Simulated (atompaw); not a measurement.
## PBE PAW (atompaw) dataset for radium, scalar-relativistic all-electron reference.

```json
{
 "Element": "Ra (Z = 88)",
 "Generator": "atompaw 4.2.0.5",
 "Type": "PAW",
 "Functional": "PBE",
 "Relativity": "scalar-relativistic",
 "Frozen core": "[Xe] 4f14 5d10",
 "Valence charge": "10",
 "Reference configuration": "6s2 6p6 6d0 7s1.5 7p0 (charge +0.5)",
 "Partial waves": "6s (bound): rc 2.85 bohr; 7s (bound): rc 3.00 bohr; 6p (bound): rc 3.00 bohr; 7p (bound, empty): rc 3.00 bohr; 6d (bound, empty): rc 3.00 bohr; 6d channel at 0.7 Ry: rc 3.00 bohr",
 "Local potential": "bessel scheme, radius 2.05 bohr",
 "Core correction": "smooth core density matched at 2.75 bohr",
 "Augmentation charge": "besselshape compensation charge, radius 2.60 bohr; PAW radius 3.00 bohr; waves and projectors: custom rrkj gramschmidtortho"
}
```

Poles of the logarithmic derivatives, all-electron (AE) and pseudo (PS). s: poles at -2.6, 3.2 (AE) and -2.6, 3.0 (PS) Ry. p: poles at -1.0, 5.0 (AE) and -1.0 (PS) Ry. d: poles at 1.2 (AE) and 1.2 (PS) Ry. Test radius 3.02 bohr.

- Cutoffs needed: 10 Ry and 15 Ry (the cutoffs (Ry, on a coarse ladder) from which the occupation-weighted sum of valence levels, in a spherical-Bessel basis at the reference potential, stays within 10 and 1 mRy of its value at 400 Ry)
- Ghost test: no extra level below or beside the all-electron valence levels (s, p, d, f tested) (spherical-Bessel basis up to 400 Ry, 20 bohr box)
- Lowest eigenvalue of the overlap operator: 0.07 (s channel)
- Overlap eigenvalues printed by atompaw (projector basis): 0.0453, 0.0805, 0.203, 0.807, 4.61, 7.15
- Share of each valence orbital outside the PAW sphere: 6s 2 %, 7s 87 %, 6p 10 %, 7p 96 %, 6d 65 %

Timing: the atompaw run behind this took 46 s of wall time on one thread (processor not recorded).
